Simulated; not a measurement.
Gas-phase electronic energies from the program, PBE0-D4/def2-TZVP geometries. CCSD(T)/CBS is the MP2 limit (def2-TZVPP, def2-QZVPP) plus CCSD(T) − MP2 in def2-TZVPP, frozen cores. Functionals use def2-TZVPP. B3LYP here is the variant with VWN-RPA as its local correlation; programs differ in this. HSE06 is defined as in plane-wave codes. def2 core potentials past Kr. For Sb outer-core shells are correlated without core-valence functions, which leaves a few kJ/mol of doubt a bond. Each species was taken in one conformer, which may not be the lowest.

`[CH3][SbH][OH]` + `OC#C[SiH3]` → `COC#C[SiH3]` + `[OH][SbH2]`  (substitution at a C–Sb bond)

| level | ΔE (kJ/mol) | difference from CCSD(T)/CBS |
| --- | --- | --- |
| LDA (SPW92) | 65.0 | -10.1 |
| PBE-D4 | 67.3 | -7.8 |
| revPBE-D4 | 66.1 | -9.0 |
| BLYP-D4 | 61.4 | -13.7 |
| r2SCAN-D4 | 67.5 | -7.6 |
| PBE0-D4 | 68.1 | -7.0 |
| B3LYP-D4 | 62.4 | -12.7 |
| r2SCANh-D4 | 67.9 | -7.2 |
| HSE06-D4 | 68.2 | -6.9 |
| BHLYP-D4 | 62.0 | -13.1 |
| CAM-B3LYP-D4 | 60.4 | -14.7 |
| ωB97X-V | 63.4 | -11.7 |
| ωB97M-V | 68.1 | -7.0 |
| B2PLYP | 65.4 | -9.7 |
| PBE-QIDH | 70.9 | -4.2 |
| PBE | 66.3 | -8.8 |
| BLYP | 59.4 | -15.7 |
| r2SCAN | 67.5 | -7.6 |
| PBE0 | 67.3 | -7.8 |
| B3LYP | 60.6 | -14.5 |
| r2SCANh | 67.9 | -7.2 |
| r2SCAN0 | 68.3 | -6.8 |
| BHLYP | 59.5 | -15.6 |
| CAM-B3LYP | 59.5 | -15.6 |
| LC-ωPBE | 67.6 | -7.5 |
| HF/def2-SVP | 43.2 | -31.9 |
| MP2/def2-SVP | 58.2 | -16.9 |
| CCSD/def2-SVP | 49.9 | -25.2 |
| CCSD(T)/def2-SVP | 49.6 | -25.5 |
| HF/def2-TZVPP | 52.5 | -22.6 |
| MP2/def2-TZVPP | 76.5 | 1.4 |
| SCS-MP2/def2-TZVPP | 69.1 | -6.0 |
| CCSD/def2-TZVPP | 67.4 | -7.7 |
| CCSD(T)/def2-TZVPP | 68.4 | -6.7 |
| HF/def2-QZVPP | 52.7 | -22.4 |
| MP2/def2-QZVPP | 80.4 | 5.3 |
| SCS-MP2/def2-QZVPP | 73.0 | -2.1 |
| HF/CBS(def2) | 52.8 | -22.3 |
| MP2/CBS(def2) | 83.1 | 8.0 |
| CCSD/CBS(def2) | 74.1 | -1.0 |
| CCSD(T)/CBS | 75.1 | 0 |

Largest T1 diagnostic among the species: 0.014.

At CCSD(T), def2-SVP lies −25.5 kJ/mol from the extrapolated value and def2-TZVPP −6.7 kJ/mol. In def2-TZVPP, CCSD(T) changes the Hartree–Fock value by +15.9 kJ/mol (the triples alone add +1.0 kJ/mol) and MP2 changes it by +24.0 kJ/mol.

CCSD(T)/CBS has its own doubt, a few kJ/mol and more with outer-core shells, so smaller differences from it don't rank the levels.

Wall-clock times of runs on species here (5 to 11 atoms): BLYP-D4/def2-TZVPP single point (4 runs), 1 to 2.5 s each; LC-wPBE/def2-TZVPP single point (4 runs), 1.2 to 2.6 s each; CAM-B3LYP-D4/def2-TZVPP single point (4 runs), 1.4 to 3.3 s each; r2SCAN-D4/def2-TZVPP single point (4 runs), 2.4 to 4.7 s each; MP2/def2-QZVPP single point (4 runs), 4.6 to 19 s each; PBE0-D4/def2-TZVP vibrational analysis (4 runs), 27 s to 2.4 min each. They ran on 2 to 4 threads of Arm Neoverse V1 or Arm Neoverse V2 (where recorded). Some hosts were shared, so the times are rough. The program was a development build.
